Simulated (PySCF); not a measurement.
From one molecule to another.

First species: C5H3F3OS.
SMILES: `FC(F)(F)OC1=CC=CS1`

Second species: C₄H₅N.
SMILES: `N#CC1CC1`

Levels: PBE0/pcSseg-1 for dipole moment, HOMO energy, LUMO energy and HOMO–LUMO gap; GFN2-xTB for rotational constant A and rotational constant C. Geometries: GFN2-xTB. All species are isolated and taken at one optimised geometry, non-relativistic unless stated; the electronic structure was computed with PySCF and density fitting.

Dipoles, sizes and rotational constants follow the conformer. The torsions of the flexible species, by atom-mapped SMILES:
- `[F:1][C:2]([F:3])([F:4])[O:5][c:6]1[cH:7][cH:8][cH:9][s:10]1`: F1–C2–O5–C6 180°, C2–O5–C6–C7 0°

```tsv
property	column X	column Y
dipole moment	2.43 D	4.29 D
HOMO energy	-7.10 eV	-8.60 eV
LUMO energy	-0.76 eV	0.55 eV
HOMO–LUMO gap	6.34 eV	9.15 eV
rotational constant A	2.779 GHz	16.007 GHz
rotational constant C	0.638 GHz	3.341 GHz
```

Problem. Which column belongs to which species?

Solution. Column X is the first species and column Y the second. The first has 13 atoms and 84 electrons, the second 10 and 36.

Problem. How does each property change from the first species to the second?

Solution. dipole moment +1.86 D; HOMO energy -1.50 eV; LUMO energy +1.31 eV; HOMO–LUMO gap +2.81 eV; rotational constant A +13.228 GHz; rotational constant C +2.703 GHz.

On the first: A dipole of 2.43 D is allowed in Cs, and pure rotational transitions are dipole-allowed. The dipole matches unit charges of opposite sign 0.51 Å apart (1 e·Å = 4.8032 D).

On the second: In atomic units the dipole is 1.69 e·bohr (1 au = 2.5417 D).

Time and hardware: of two timed runs behind this (PBE0/pcSseg-1 NMR shielding; inputs of 10 to 13 atoms), the shorter needed 5.6 s of wall time and the longer 35 s, on one thread of Arm Neoverse V1 (where recorded). Some hosts were shared with other jobs.
